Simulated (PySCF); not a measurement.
Po³⁺ (polonium, charge +3): PBE0 calculation

Configuration: [Xe] 4f14 5d10 6s2 6p1, 2P determinant. Computed with PySCF 2.14 in aug-cc-pVTZ-DK3, with the spin-free X2C one-electron Hamiltonian (Gaussian nucleus).

- Total energy: -22193.47 hartree
- One-electron energy: -30229.45 hartree
- Hartree (Coulomb) energy: 8448.06 hartree
- Exchange-correlation energy: -412.08 hartree
- ⟨S²⟩: 0.7513
- ⟨L²⟩: 2.004
- Sum of ⟨r⟩: 41.66 bohr
- Sum of ⟨r²⟩: 44.28 bohr²
- Traceless quadrupole moment −½Σ⟨3z² − r²⟩ along its main axis: -2.46 e·bohr²
- Langevin diamagnetic susceptibility: -35.1 ×10⁻⁶ cm³/mol
- Time after the integrals: roughly 5 core-seconds

```json
{"shell": "1s α", "electrons": "1", "mean orbital energy (hartree)": "-3419.27386", "spread (hartree)": "0", "rms radius, mean of both spins (bohr)": "0.0175"}
{"shell": "1s β", "electrons": "1", "mean orbital energy (hartree)": "-3419.27285", "spread (hartree)": "0", "rms radius, mean of both spins (bohr)": "0.0175"}
{"shell": "2s α", "electrons": "1", "mean orbital energy (hartree)": "-619.46887", "spread (hartree)": "0", "rms radius, mean of both spins (bohr)": "0.0706"}
{"shell": "2s β", "electrons": "1", "mean orbital energy (hartree)": "-619.46856", "spread (hartree)": "0", "rms radius, mean of both spins (bohr)": "0.0706"}
{"shell": "2p α", "electrons": "3", "mean orbital energy (hartree)": "-531.74973", "spread (hartree)": "0.00089", "rms radius, mean of both spins (bohr)": "0.0654"}
{"shell": "2p β", "electrons": "3", "mean orbital energy (hartree)": "-531.74898", "spread (hartree)": "0.00254", "rms radius, mean of both spins (bohr)": "0.0654"}
{"shell": "3s α", "electrons": "1", "mean orbital energy (hartree)": "-151.88650", "spread (hartree)": "0", "rms radius, mean of both spins (bohr)": "0.180"}
{"shell": "3s β", "electrons": "1", "mean orbital energy (hartree)": "-151.88581", "spread (hartree)": "0", "rms radius, mean of both spins (bohr)": "0.180"}
{"shell": "3p α", "electrons": "3", "mean orbital energy (hartree)": "-126.66674", "spread (hartree)": "0.00372", "rms radius, mean of both spins (bohr)": "0.183"}
{"shell": "3p β", "electrons": "3", "mean orbital energy (hartree)": "-126.66582", "spread (hartree)": "0.00568", "rms radius, mean of both spins (bohr)": "0.183"}
{"shell": "3d α", "electrons": "5", "mean orbital energy (hartree)": "-100.30422", "spread (hartree)": "0.00398", "rms radius, mean of both spins (bohr)": "0.168"}
{"shell": "3d β", "electrons": "5", "mean orbital energy (hartree)": "-100.30369", "spread (hartree)": "0.00498", "rms radius, mean of both spins (bohr)": "0.168"}
{"shell": "4s α", "electrons": "1", "mean orbital energy (hartree)": "-36.52210", "spread (hartree)": "0", "rms radius, mean of both spins (bohr)": "0.393"}
{"shell": "4s β", "electrons": "1", "mean orbital energy (hartree)": "-36.52079", "spread (hartree)": "0", "rms radius, mean of both spins (bohr)": "0.393"}
{"shell": "4p α", "electrons": "3", "mean orbital energy (hartree)": "-28.16960", "spread (hartree)": "0.00907", "rms radius, mean of both spins (bohr)": "0.420"}
{"shell": "4p β", "electrons": "3", "mean orbital energy (hartree)": "-28.16811", "spread (hartree)": "0.01232", "rms radius, mean of both spins (bohr)": "0.420"}
{"shell": "4d α", "electrons": "5", "mean orbital energy (hartree)": "-18.33176", "spread (hartree)": "0.01037", "rms radius, mean of both spins (bohr)": "0.445"}
{"shell": "4d β", "electrons": "5", "mean orbital energy (hartree)": "-18.33066", "spread (hartree)": "0.01231", "rms radius, mean of both spins (bohr)": "0.445"}
{"shell": "4f α", "electrons": "7", "mean orbital energy (hartree)": "-7.68422", "spread (hartree)": "0.01141", "rms radius, mean of both spins (bohr)": "0.466"}
{"shell": "4f β", "electrons": "7", "mean orbital energy (hartree)": "-7.68312", "spread (hartree)": "0.01339", "rms radius, mean of both spins (bohr)": "0.466"}
{"shell": "5s α", "electrons": "1", "mean orbital energy (hartree)": "-7.60544", "spread (hartree)": "0", "rms radius, mean of both spins (bohr)": "0.861"}
{"shell": "5s β", "electrons": "1", "mean orbital energy (hartree)": "-7.60169", "spread (hartree)": "0", "rms radius, mean of both spins (bohr)": "0.861"}
{"shell": "5p α", "electrons": "3", "mean orbital energy (hartree)": "-5.18951", "spread (hartree)": "0.01950", "rms radius, mean of both spins (bohr)": "0.976"}
{"shell": "5p β", "electrons": "3", "mean orbital energy (hartree)": "-5.18574", "spread (hartree)": "0.02785", "rms radius, mean of both spins (bohr)": "0.976"}
{"shell": "5d α", "electrons": "5", "mean orbital energy (hartree)": "-2.38070", "spread (hartree)": "0.02326", "rms radius, mean of both spins (bohr)": "1.24"}
{"shell": "5d β", "electrons": "5", "mean orbital energy (hartree)": "-2.37394", "spread (hartree)": "0.03266", "rms radius, mean of both spins (bohr)": "1.24"}
{"shell": "6s α", "electrons": "1", "mean orbital energy (hartree)": "-1.66390", "spread (hartree)": "0", "rms radius, mean of both spins (bohr)": "2.05"}
{"shell": "6s β", "electrons": "1", "mean orbital energy (hartree)": "-1.62222", "spread (hartree)": "0", "rms radius, mean of both spins (bohr)": "2.05"}
{"shell": "6p α", "electrons": "1", "mean orbital energy (hartree)": "-1.16309", "spread (hartree)": "0", "rms radius, mean of both spins (bohr)": "2.50"}
```

Spin-orbit coupling, absent here, splits the open shell strongly.

Densities and radii are taken from the X2C orbitals without a picture-change correction, which distorts them close to the nucleus.
